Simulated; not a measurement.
Question: Charge is removed step by step from the 5s1/2 level of the seaborgium ion Sg2+, starting from [Rn] 5f14 6d3 7s1. Level of theory: Dirac Kohn-Sham, PBE, spin-unpolarised, spherical densities, point nucleus; open shells are shared between the two j in proportion to 2j + 1 (a radial shooting solver on a logarithmic mesh with Libxc functionals). At the starting occupation the eigenvalue is -596.17 eV. Estimate the energy to remove one whole electron from this level, the eigenvalue at the end, and how far E(n) bends from a straight line.

Answer: Delta-SCF 608.56 eV; final eigenvalue -621.24 eV; the deviation from the straight line is -3.135 eV at 0.5 electron removed, the largest on the grid computed. Slater's transition state (half an electron removed) gives 608.48 eV. Integrating minus the eigenvalue over the occupation (Janak's theorem) gives 608.56 eV. The mean slope of the eigenvalue, de/dn, is 25.1 eV per electron.

Run times: 11 timed runs behind this took 0.3 to 0.31 s of wall time each (median 0.31 s), on one thread (processor not recorded).
